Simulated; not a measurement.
Born–Oppenheimer molecular dynamics of C2H8O2Si2 (14 atoms, charge 0, multiplicity 1). It starts from a relaxed structure.

Computed with RKS PBE0-D4/STO-3G.

* ensemble: NVT, Langevin thermostat
* time step: 0.5 fs
* steps asked: 250
* set temperature: 700 K
* friction: 0.05 /fs
* seed: 137649

First frame:

```xyz
14
Properties=species:S:1:pos:R:3
C 0.724 -0.576 2.200
C 1.455 -0.176 0.906
O 1.138 1.190 0.372
Si 0.645 -0.066 -0.702
O -0.997 -0.424 -0.778
Si -1.915 0.468 -1.901
H 0.875 -1.645 2.407
H -0.355 -0.390 2.119
H 1.108 -0.006 3.059
H 2.541 -0.371 0.977
H 1.354 -0.178 -1.961
H -2.009 1.866 -1.529
H -1.344 0.397 -3.232
H -3.233 -0.119 -1.909
```

(1) What does the run give?

(2) What happens to the structure?

(3) How do temperature and energy run in time?

## Answers

(1) The run went to its last step.

| Item | Value |
| --- | --- |
| steps done | 250 |
| time covered | 125 fs |
| mean temperature over the second half | 770 K |
| spread of the potential energy over the second half | 14.9 meV per atom |
| mean potential energy of the second half above the start | 80.6 meV per atom |

A run of 0.12 ps of so small a system gives no equilibrium averages. Limits of this set-up: minimal basis.

(2) No bond is clearly made or broken; grazing contacts change: Si4–Si6 2.88 → 2.65 Å. Pairs count as bonded within 1.25 times the sum of covalent radii (0.12 Å more for H–H). This is one draw of velocities; another would differ in detail.

(3) 
| time (fs) | T (K) | potential energy less start (eV) |
| --- | --- | --- |
| 0 | 650 | 0.000 |
| 6 | 485 | 0.344 |
| 12 | 484 | 0.455 |
| 18 | 641 | 0.543 |
| 24 | 565 | 0.496 |
| 30 | 494 | 0.368 |
| 36 | 628 | 0.469 |
| 42 | 506 | 0.541 |
| 48 | 502 | 0.760 |
| 54 | 552 | 0.898 |
| 60 | 602 | 0.667 |
| 66 | 700 | 0.839 |
| 72 | 818 | 1.007 |
| 78 | 737 | 1.214 |
| 84 | 726 | 1.210 |
| 90 | 723 | 0.845 |
| 96 | 829 | 1.150 |
| 102 | 875 | 1.424 |
| 108 | 815 | 1.488 |
| 114 | 877 | 1.191 |
| 120 | 668 | 1.338 |

Time of the run: 9.2 min on 1 thread of Arm Neoverse V2, with other jobs on the host, peak memory 0.1 GiB.
